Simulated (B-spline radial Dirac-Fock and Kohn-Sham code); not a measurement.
## Cf 3s: cross section and angular parameters

System: atomic californium, [Rn] 5f10 7s2; threshold 6761.0 eV (tabulated edge). Method: Dirac-Hartree-Slater photoionisation with a Latter tail; cross sections with all multipoles, angular parameters from the dipole term and its interference with E2. Computed with a radial finite-basis atomic code.

Input of the calculation (task.json; shells as n, l, electrons):

```json
{"items": [{
  "Z": 98,
  "q": 0,
  "cfg": [[1, 0, 2], [2, 0, 2], [2, 1, 6], [3, 0, 2], [3, 1, 6], [3, 2, 10], [4, 0, 2], [4, 1, 6], [4, 2, 10], [4, 3, 14], [5, 0, 2], [5, 1, 6], [5, 2, 10], [5, 3, 10], [6, 0, 2], [6, 1, 6], [7, 0, 2]],
  "A": 251,
  "rrms": 5.8435,
  "do": "xps",
  "hv": [113.0, 192.0, 200, 216.0, 223.0, 250.0, 270.0, 300, 486.0, 870.0, 963.0, 1150.0, 1253.6, 1486.9, 1850.0, 2510.0, 2800.0, 3440.0, 4000, 5414.7, 5960.0, 6000, 6390.0, 7050.0, 7530.0, 7670.0, 9251.7, 10500.0, 11400.0, 12900.0],
  "edges": {"K": 134939.0, "L1": 26010.0, "L2": 25108.0, "L3": 19907.0, "M1": 6761.0, "M2": 6345.0, "M3": 5116.0, "M4": 4484.0, "M5": 4247.0, "N1": 1813.0, "N2": 1620.0, "N3": 1292.0, "N4": 991.0, "N5": 930.0, "N6": 538.0, "N7": 520.0, "O1": 416.0, "O2": 341.0, "O3": 245.0, "O4": 137.0, "O5": 122.0}
}]}
```

Run with: `python xray2_run.py task.json out`

For linearly polarised light dσ/dΩ = σ/(4π) [1 + β P₂(cos θ) + (δ + γ cos²θ) sin θ cos φ], with θ from the polarisation vector and φ the angle between the beam and the projection of the electron momentum on the plane normal to the polarisation.

```
hν (eV)  σ (kb)      β      γ
   7050    8.86  1.600  2.108
   7530       ?      ?      ?
   7670    7.95  1.632  1.689
 9251.7    6.11  1.685  1.078
  10500    5.07  1.713  0.766
  11400    4.46  1.728  0.587
  12900    3.65  1.747  0.351
```

Question: Give the values at 7530 eV.

Answer: σ = 8.15 kb, β = 1.625, γ = 1.768.
